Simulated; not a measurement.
The numbers below are computed, except where a source is named.
Mean orbital radii <r> (bohr) of the americium ion Am+, [Rn] 5f7 7s1, at several levels of relativity; Dirac values are averaged over j with weights 2j + 1. Spin-unpolarised spherical Kohn-Sham, PBE, point nucleus unless stated (finite: rms radius 5.9048 fm), a radial shooting solver on a logarithmic mesh with Libxc functionals. A level marked "c x" has the speed of light scaled by that factor and shares open shells by 2j + 1; other Dirac levels either fill j = l - 1/2 first or share by 2j + 1.

shell,non-rel.,"Dirac, 2j+1 shares","Dirac, 2j+1 shares, finite nucleus","Dirac, c x 3","change of magnitude, last against first (%)"
4p,0.3494,0.3263,0.3263,0.3470,-0.69
4d,0.3443,0.3407,0.3407,0.3438,-0.14
4f,0.3286,0.3344,0.3344,0.3291,+0.16
5s,0.7178,0.6265,0.6271,0.7087,-1.26
5p,0.7464,0.7026,0.7026,0.7418,-0.62
5d,0.8247,0.8261,0.8260,0.8246,-0.02
6s,1.630,1.389,1.390,1.607,-1.45
6p,1.845,1.731,1.730,1.833,-0.62
5f,1.201,1.354,1.353,1.214,+1.02
6d (empty),2.887,3.072,3.071,2.909,+0.73
7s,4.335,3.723,3.728,4.282,-1.24
7p (empty),5.288,5.066,5.066,5.272,-0.31

Timing: 4 timed runs behind this needed 0.17 to 0.27 s of wall time each, on one thread (processor not recorded).
